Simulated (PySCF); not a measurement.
Some computed properties have been withheld. Give your best values.

Species: C4H8FN3Si.
SMILES: `CN[SiH2]n1cncc1F`

Conformer (atom-mapped SMILES and torsion angles): `[CH3:1][NH:2][SiH2:3][n:4]1[cH:5][n:6][cH:7][c:8]1[F:9]`: C1–N2–Si3–N4 -178°, N2–Si3–N4–C5 64°.

```tsv
property	level	value
point group of the GFN2-xTB geometry	GFN2-xTB	C1
rotational constants A, B, C of the GFN2-xTB geometry	GFN2-xTB	2.780, 0.861, 0.718 GHz
dipole moment	PBE0/pcSseg-1	?
HOMO energy	PBE0/pcSseg-1	-6.60 eV
LUMO energy	PBE0/pcSseg-1	0.11 eV
13C chemical shifts (computed TMS as zero) by class	GIAO PBE0/pcSseg-1	?
1H chemical shifts (computed TMS as zero) by class	GIAO PBE0/pcSseg-1	?
isotropic shieldings of nuclei other than C and H, by class	GIAO PBE0/pcSseg-1	-44 (1 N), 88 (1 N), 251 (1 N), 329 (1 F), 393 (1 Si) ppm
```

The electronic properties come from PySCF, for the isolated species, density fitting. NMR classes are plain means over equivalent atoms (diastereotopic ones count apart unless rotation or inversion swaps them), as if these changed places fast; in this geometry the members of some classes differ.

(1) The 1H chemical shifts (computed TMS as zero) by class?

(2) The 13C chemical shifts (computed TMS as zero) by class?

(3) The dipole moment?

Results:

(1) 6.89 (1 H), 6.76 (1 H), 5.48 (2 H), 2.82 (3 H), 0.12 (1 H) ppm.

(2) 159.4 (1 C), 132.3 (1 C), 112.8 (1 C), 29.4 (1 C) ppm.

(3) 4.17 D.

With B = h/(8π²I), that is 505.379 GHz u Å² over I, the principal moments of inertia are 181.8, 586.7 and 704.4 u Å² (most abundant isotopes). The rotational constants make it an asymmetric top with κ = (2B − A − C)/(A − C) = -0.86, nearer the prolate limit (−1). In atomic units the dipole is 1.64 e·bohr (1 au = 2.5417 D). A dipole of 4.17 D is allowed in C1, and pure rotational transitions are dipole-allowed.

For the NMR shielding job (PBE0/pcSseg-1), time: 33 s of wall time; peak memory 0.88 GiB. Hardware: Arm Neoverse V1, one thread, on a shared host.

One conformer stands for the species.
